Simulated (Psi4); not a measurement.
Cl4Sn, singlet (typed; the unrestricted solution is spin-contaminated), geometry from GFN2-xTB (such geometries of metal compounds can be far from the true shape) (all electrons, no relativity), with bond 5-2 at 1.8 times its length.

Input for Psi4:
```
memory 2 GB

molecule {
0 1
Cl   -1.80032643   -0.84416493   -1.18851803
Sn    0.00000000    0.00000000   -0.00000000
Cl   -0.31676548    2.26357933    0.37713794
Cl    1.94528107   -0.31513236   -1.21775939
Cl    0.30925951   -1.98770767    3.65245105
}

set {
  basis sto-3g
  reference uhf
  scf_type pk
  stability_analysis follow
}

energy('scf')
print_variables()
```

Question: What does this run give for the nuclear repulsion energy, number of basis functions, <S^2>, total energy, dipole moment?

Answer: 
- nuclear repulsion energy: 896.5749 Eh
- number of basis functions: 63
- <S^2>: 0.994
- total energy: -7781.7790 Eh
- dipole moment: 3.24 D
